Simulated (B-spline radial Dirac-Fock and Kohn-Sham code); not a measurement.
Relativistic shifts of the levels of Rn⁵⁵⁺

System: Rn⁵⁵⁺ in the configuration [Ar] 3d10 4s2 4p1.

Both columns are ΔSCF binding energies of the configuration average from a radial B-spline solver: non-relativistic Hartree-Fock with a point nucleus, and Dirac-Fock with a finite nucleus and the Coulomb interaction alone, averaged over the two j levels with weights 2j+1.

```
shell  Hartree-Fock (eV)  Dirac-Fock (eV)  shift (eV)  shift (%)
   1s            90969.9         102199.0   +11229.12     +12.34
   2s            18194.7          21297.1    +3102.47     +17.05
   2p            17651.9          18742.2    +1090.28      +6.18
   3s             6643.7           7492.5     +848.81     +12.78
   3p             6389.7           6738.3     +348.56      +5.45
   3d             5937.8           5951.0      +13.26      +0.22
   4s             3329.1           3638.6     +309.52      +9.30
   4p             3229.8           3367.3     +137.48      +4.26
```

Relativity binds 1s, 2s, 2p, 3s, 3p, 3d, 4s, 4p more strongly, among those listed most of all 2s in relative terms.

Values without a named source are computed, but for edge energies of neutral atoms, which are taken from tables.
